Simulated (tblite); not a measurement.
Parent: `[CH3:1][O:2][CH2:3]/[P:4]=[P:5]/[CH2:6][CH2:7][PH2:8]` with C1–O2–C3–P4 81°, O2–C3–P4–P5 23°, P4–P5–C6–C7 -97°, P5–C6–C7–P8 -28°, C6–C7–P8–H -68° and -161°, C4H11OP3.

The geometries are computed with GFN2-xTB (gas phase). One conformer each, not checked by frequencies here.

```csv
coordinate of the parent,value
C1–O2,1.404 Å
O2–C3,1.402 Å
C3–P4,1.884 Å
P4=P5,2.032 Å
P5–C6,1.871 Å
C6–C7,1.526 Å
C7–P8,1.856 Å
C1–O2–C3,113.5°
O2–C3–P4,113.0°
C3–P4–P5,95.5°
P4–P5–C6,99.1°
P5–C6–C7,106.8°
C6–C7–P8,107.1°
```

**Question.** How does the shared frame change in `[CH3:1][O:2][CH2:3][CH2:4]/[P:5]=[P:6]/[CH2:7][CH2:8][PH2:9]` with C1–O2–C3–C4 -73°, O2–C3–C4–P5 -176°, C3–C4–P5–P6 83°, P5–P6–C7–C8 -98°, P6–C7–C8–P9 -29°, C5H13OP3? Atoms pair as C3 = C4, P4 = P5, P5 = P6, C6 = C7, C7 = C8, P8 = P9 (parent first).

**Answer.** 
```
  parent  relative  value in the relative  change
   C3–P4     C4–P5                1.869 Å  -0.015
   P4=P5     P5=P6                2.033 Å  +0.001
   P5–C6     P6–C7                1.867 Å  -0.004
   C6–C7     C7–C8                1.526 Å   0.000
   C7–P8     C8–P9                1.857 Å  +0.001
C3–P4–P5  C4–P5–P6                  99.1°    +3.6
P4–P5–C6  P5–P6–C7                  99.3°    +0.2
P5–C6–C7  P6–C7–C8                 106.9°    +0.1
C6–C7–P8  C7–C8–P9                 107.2°    +0.1
```

Of the parent's bonds, C3–P4 changes most (-0.015 Å). Bonds of the relative outside the shared frame: C1–O2 1.405, O2–C3 1.405, C3–C4 1.533 Å. Point group C1 → C1.

**Question.** How does the shared frame change in `[PH2:1][CH2:2][CH2:3]/[P:4]=[P:5]/[c:6]1[cH:7][cH:8][cH:9][s:10]1` with H–P1–C2–C3 -46° and 46°, P1–C2–C3–P4 -178°, C2–C3–P4–P5 -84°, P4–P5–C6–C7 -12°, C6H9P3S? Atoms pair as P4 = P5, P5 = P4, C6 = C3, C7 = C2, P8 = P1 (parent first).

**Answer.** 
```
  parent  relative  value in the relative  change
   P4=P5     P5=P4                2.038 Å  +0.006
   P5–C6     P4–C3                1.873 Å  +0.002
   C6–C7     C3–C2                1.523 Å  -0.003
   C7–P8     C2–P1                1.861 Å  +0.005
P4–P5–C6  P5–P4–C3                  97.5°    -1.6
P5–C6–C7  P4–C3–C2                 110.2°    +3.4
C6–C7–P8  C3–C2–P1                 113.9°    +6.8
```

Of the parent's bonds, P4–P5 and C7–P8 change most and about equally (+0.005 to +0.006 Å). Bonds of the relative outside the shared frame: P5–C6 1.791, C6–C7 1.372, C7–C8 1.404, C8–C9 1.361, C9–S10 1.713, C6–S10 1.743 Å. Point group C1 → C1.

**Question.** How does the shared frame change in `[CH3:1][O:2][CH2:3]/[P:4]=[P:5]/[C:6]([CH3:7])([CH3:8])[CH3:9]` with C1–O2–C3–P4 -179°, O2–C3–P4–P5 -4°, C6H14OP2? Atoms pair as C1 = C1, O2 = O2, C3 = C3, P4 = P4, P5 = P5, C6 = C6, C7 = C7 (parent first).

**Answer.** 
```tsv
parent	relative	value in the relative	change
C1–O2	C1–O2	1.405 Å	+0.001
O2–C3	O2–C3	1.397 Å	-0.005
C3–P4	C3–P4	1.864 Å	-0.020
P4=P5	P4=P5	2.027 Å	-0.005
P5–C6	P5–C6	1.904 Å	+0.033
C6–C7	C6–C7	1.526 Å	0.000
C1–O2–C3	C1–O2–C3	113.9°	+0.4
O2–C3–P4	O2–C3–P4	108.9°	-4.1
C3–P4–P5	C3–P4–P5	95.6°	+0.1
P4–P5–C6	P4–P5–C6	100.8°	+1.7
P5–C6–C7	P5–C6–C7	113.4°	+6.6
```

Of the parent's bonds, P5–C6 changes most (+0.033 Å). Bonds of the relative outside the shared frame: C6–C8 1.529, C6–C9 1.530 Å. Point group C1 → C1.

Cost: of two of the runs behind this (GFN2-xTB geometry optimisation; inputs of 19 to 23 atoms), the shorter took 1.2 s of wall time and the longer 1.9 s, on one thread of Arm Neoverse V1 or Arm Neoverse V2. The hosts were shared with other jobs.
